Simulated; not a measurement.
Reactions of C₂H₅GeN, SMILES `C#[C][GeH2][NH2]`.

Isolated molecules relaxed with PBE0-D4/def2-TZVP; ΔE leaves out vibrations. CBS: MP2 limit from def2 TZ/QZ plus the TZ coupled-cluster correction, frozen cores. This one scheme is used for every species. DFT in def2-TZVPP. For As, Ge outer-core shells are correlated without core-valence functions, which leaves a few kJ/mol of doubt a bond. Scalar relativity is left out up to krypton. Each species was taken in one conformer, which may not be the lowest.

```csv
reaction,CCSD(T)/CBS(def2) (kJ/mol)
`C#[C][GeH2][NH2]` + H–F → `[NH2][GeH2][F]` + `C#C`,?
`C#[C][GeH2][NH2]` + SiH₄ → `C#[C][GeH2][SiH3]` + NH₃,-15
`C#[C][GeH2][NH2]` + `C#[C][GeH2][OH]` → `C#[C][GeH2][C]#C` + `[NH2][GeH2][OH]`,-5
`C#[C][GeH2][NH2]` → `C#CN` + `[GeH2]`,254
`C#[C][GeH2][NH2]` + `C=N` → `C=[N][GeH2][NH2]` + `C#C`,13
`C#[C][GeH2][NH2]` + `N[AsH][SiH3]` → `C#CN[AsH][SiH3]` + `[NH2][GeH3]`,82
`C#[C][GeH2][NH2]` + H₂ → `C#[C][GeH3]` + NH₃,?
`C#[C][GeH2][NH2]` + NH₃ → `[NH2][GeH2][NH2]` + `C#C`,12
`C#[C][GeH2][NH2]` + `[F][GeH2][CH2]Cl` → `[NH2][GeH2][CH2]Cl` + `C#[C][GeH2][F]`,?
`C#[C][GeH2][NH2]` → `[CH]1=N[CH2][GeH2]1`,45
```

(1) Fill in the missing values. (Best estimate.)

Largest T1 diagnostic: 0.013, for `C#C`.

Answers

(1) Computed: `C#[C][GeH2][NH2]` + H–F → `[NH2][GeH2][F]` + `C#C`: -52.0 kJ/mol; `C#[C][GeH2][NH2]` + H₂ → `C#[C][GeH3]` + NH₃: -16.3 kJ/mol; `C#[C][GeH2][NH2]` + `[F][GeH2][CH2]Cl` → `[NH2][GeH2][CH2]Cl` + `C#[C][GeH2][F]`: -0.5 kJ/mol.

Wall times of runs on species here (2 to 11 atoms): PBE0-D4/def2-TZVPP single point (24 runs), 0.05 to 6 s each; PBE0-D4/def2-TZVP vibrational analysis (20 runs), 0.15 s to 5.2 min each. They ran on 2 to 4 threads of various AMD EPYC and Arm Neoverse processors (where recorded). Some hosts were shared, so the times are rough. The program was a development build.
